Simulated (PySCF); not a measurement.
A calculated (TPSS, PySCF 2.14, cc-pVDZ-X2C, the spin-free X2C one-electron Hamiltonian (Gaussian nucleus)) atom or ion has these occupied shells.

```
shell  electrons  orbital energy (eV)  rms radius, mean of both spins (bohr)
 1s α          1            -131395.6                                 0.0141
 1s β          1            -131395.6                                 0.0141
 2s α          1             -25082.0                                 0.0570
 2s β          1             -25082.0                                 0.0570
 2p α          3             -20656.0                                 0.0545
 2p β          3             -20656.0                                 0.0545
 3s α          1              -6459.7                                  0.146
 3s β          1              -6459.1                                  0.146
 3p α          3              -5239.1                                  0.152
 3p β          3              -5238.3                                  0.152
 3d α          5              -4172.9                                  0.140
 3d β          5              -4172.2                                  0.140
 4s α          1              -1713.5                                  0.312
 4s β          1              -1713.0                                  0.312
 4p α          3              -1312.3                                  0.338
 4p β          3              -1312.0                                  0.338
 4d α          5              -910.89                                  0.354
 4d β          5              -910.47                                  0.354
 4f α          7              -510.78                                  0.347
 4f β          7              -510.02                                  0.347
 5s α          1              -405.69                                  0.638
 5s β          1              -403.55                                  0.638
 5p α          3              -278.27                                  0.717
 5p β          3              -275.34                                  0.717
 5d α          5              -144.63                                  0.841
 5d β          5              -140.82                                  0.841
 6s α          1              -76.097                                   1.40
 6s β          1              -72.540                                   1.40
 6p α          3              -44.910                                   1.72
 6p β          3              -42.308                                   1.72
 5f α          7              -25.884                                   1.28
 5f β          1              -22.511                                   1.28
 7p α          1              -12.701                                   4.28
```

**Question.** Name the element and its charge.

**Answer.** Bk²⁺ (berkelium, charge +2), in [Rn] 5f8 7p1, one real determinant (an excited configuration).
